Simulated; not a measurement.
The numbers below are computed, except where a source is named.
Correlation energies from several functionals, in hartree. Species: Am+ [Rn] 5f7 7s1; Sn3+ [Kr] 4d10 5s1; Sc3+ [Ar]; Co4+ [Ar] 3d5; C5+ 1s1. Code: a radial shooting solver on a logarithmic mesh with Libxc functionals. Model: non-relativistic Kohn-Sham, r2SCAN, spin-polarised, spherical densities, point nucleus; meta-GGA in the generalised Kohn-Sham scheme. Every spin shell is full or empty, so the densities are truly spherical. Functionals are evaluated on that one density, not self-consistently.

functional      Am+     Sn3+      Sc3+      Co4+         C5+
PW92        -9.9789  -4.6210   -1.5510   -2.0656   -0.042968
PBE         -5.9513  -2.5695  -0.75501   -1.0450  -0.0062155
P86         -6.6725  -2.9060  -0.86196   -1.1857   0.0027845
OP (B88)    -5.0431  -2.3729  -0.78445   -1.0382           0
TPSS        -5.9470  -2.5700  -0.75943   -1.0495           0
r2SCAN      -6.0201  -2.5652  -0.74421   -1.0405           0
B95         -7.4316  -3.1448  -0.90652   -1.2580           0
Tao-Mo      -5.8356  -2.4835  -0.70091  -0.98809           0

Time and hardware: 5 timed runs behind this needed 0.06 to 0.35 s of wall time each (median 0.16 s), on one thread (processor not recorded).
